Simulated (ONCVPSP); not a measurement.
Building the ONCV potential for tantalum (PBE, fully relativistic).

* Element: tantalum (Ta)
* Generator: ONCVPSP 4.0.1
* Type: optimised norm-conserving Vanderbilt (ONCV)
* Functional: PBE
* Relativity: fully relativistic
* Frozen core: [Kr] 4d10
* Valence charge: 27
* Reference configuration: 4f13.5 5s2 5p6 5d3.5 6s2
* Partial waves: 5s+6s: rc 1.45 bohr, ncon 4, nbas 7, qcut 8.9 1/bohr, 2 projectors; 5p: rc 1.70 bohr, ncon 4, nbas 9, qcut 7.5 1/bohr, 2 projectors, debl 3.7 Ha; 5d: rc 2.40 bohr, ncon 3, nbas 7, qcut 6.6 1/bohr, 2 projectors, debl 2.4 Ha; 4f: rc 1.00 bohr, ncon 4, nbas 8, qcut 19.9 1/bohr, 3 projectors, debl 0.4 Ha
* Local potential: polynomial inside 0.85 bohr (lpopt 5, dvloc0 2 Ha)
* Core correction: Teter function fitted to the true core (icmod 2), fcfact 0.3

Open shells are filled in proportion to 2j + 1.

All-electron outer shells of the reference configuration (PBE, scalar-relativistic, ld1.x):

| shell | level (eV) | outermost node (bohr) | outermost maximum (bohr) |
| --- | --- | --- | --- |
| 4d | -226.80 | 0.22 | 0.46 |
| 5s | -75.01 | 0.54 | 0.98 |
| 5p | -40.90 | 0.58 | 1.12 |
| 4f | -28.83 | – | 0.44 |
| 6s | -5.53 | 1.31 | 2.74 |
| 5d | -4.10 | 0.65 | 1.54 |

(1) Does the generator finish with these settings?

Answers

(1) No. ONCVPSP 4.0.1 stopped with "ERROR pspot: first pseudo wave function has node, program will stop": the optimised pseudo-wave of the first projector has a node, so the radial equation cannot be inverted for a potential. It happened in the s channel.

The ONCVPSP run behind this lasted 0.28 s of wall time on one thread (processor not recorded).
